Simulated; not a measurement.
Cost and result up the ladder for the cluster Ge2C5 (7 atoms). Total charge 0; singlet. Geometry: r2SCAN-D4/def2-SVP.

```xyz
7

Ge   -1.970    0.209    1.201
Ge   -0.686    2.185   -0.348
C     1.235    0.102   -0.837
C    -0.860   -1.216    0.999
C     0.772    1.296   -0.971
C     0.240   -1.430    0.364
C     1.270   -1.145   -0.408
```

The program on 4 threads of Arm Neoverse V1 on a shared host. Times are rough, and most runs start from the orbitals of an earlier one. No level here is sound enough to serve as a yardstick. Binding counts from free atoms at the same level (Ge triplet, C triplet; other spins of the atoms weren't run), without zero-point energy or a counterpoise term.

The 6-31G sets use Cartesian d functions. B3LYP takes the VWN-RPA correlation. Correlated methods freeze 23 core orbitals; core or outer-core shells of Ge are correlated, in sets that lack core-valence functions. The structure comes from a short search, and lower isomers may exist.

Run but left out: HF/STO-3G, HF/6-31G (restricted singlet, unstable in another Hartree–Fock run and untested here).

Correlated methods converge slowly with the basis.

```json
{"level": "PBE-D4/def2-SVP", "functions": "134", "wall time": "1.6 s", "binding energy per atom (eV)": "5.36", "remarks": "restricted SCF unstable in HF"}
{"level": "B3LYP-D4/6-31G", "functions": "103", "wall time": "1.8 s", "binding energy per atom (eV)": "4.76", "remarks": "restricted SCF unstable in HF"}
{"level": "PBE0-D4/def2-SVP", "functions": "134", "wall time": "2.5 s", "binding energy per atom (eV)": "5.05", "remarks": "restricted SCF unstable in HF"}
{"level": "PBE-D4/def2-TZVP", "functions": "251", "wall time": "3.4 s", "binding energy per atom (eV)": "5.30", "remarks": "restricted SCF unstable in HF"}
{"level": "PBE-D4/def2-TZVPD", "functions": "293", "wall time": "6 s", "binding energy per atom (eV)": "5.30", "remarks": "restricted SCF unstable in HF"}
{"level": "B3LYP-D4/def2-TZVP", "functions": "251", "wall time": "6 s", "binding energy per atom (eV)": "4.90", "remarks": "restricted SCF unstable in HF"}
{"level": "CAM-B3LYP-D4/def2-TZVP", "functions": "251", "wall time": "7.5 s", "binding energy per atom (eV)": "4.78", "remarks": "restricted SCF unstable in HF"}
{"level": "r2SCAN-D4/def2-TZVP (with forces)", "functions": "251", "wall time": "8 s", "binding energy per atom (eV)": "4.99", "remarks": "restricted SCF unstable in HF"}
{"level": "PBE0-D4/def2-TZVP", "functions": "251", "wall time": "8.5 s", "binding energy per atom (eV)": "4.99", "remarks": "restricted SCF unstable in HF"}
{"level": "RPA@PBE/def2-TZVP", "functions": "251", "wall time": "8.5 s", "binding energy per atom (eV)": "4.35", "remarks": "restricted SCF unstable in HF"}
{"level": "PBE0-D4/def2-TZVPD", "functions": "293", "wall time": "9.5 s", "binding energy per atom (eV)": "4.99", "remarks": "restricted SCF unstable in HF"}
{"level": "ωB97M-V/def2-TZVP", "functions": "251", "wall time": "20 s", "binding energy per atom (eV)": "4.78", "remarks": "restricted SCF unstable in HF"}
{"level": "ωB97M-V/def2-TZVPD", "functions": "293", "wall time": "31 s", "binding energy per atom (eV)": "4.78", "remarks": "restricted SCF unstable in HF"}
{"level": "MP2/def2-TZVP", "functions": "251", "wall time": "31 s", "binding energy per atom (eV)": "5.04", "remarks": "restricted SCF unstable"}
```
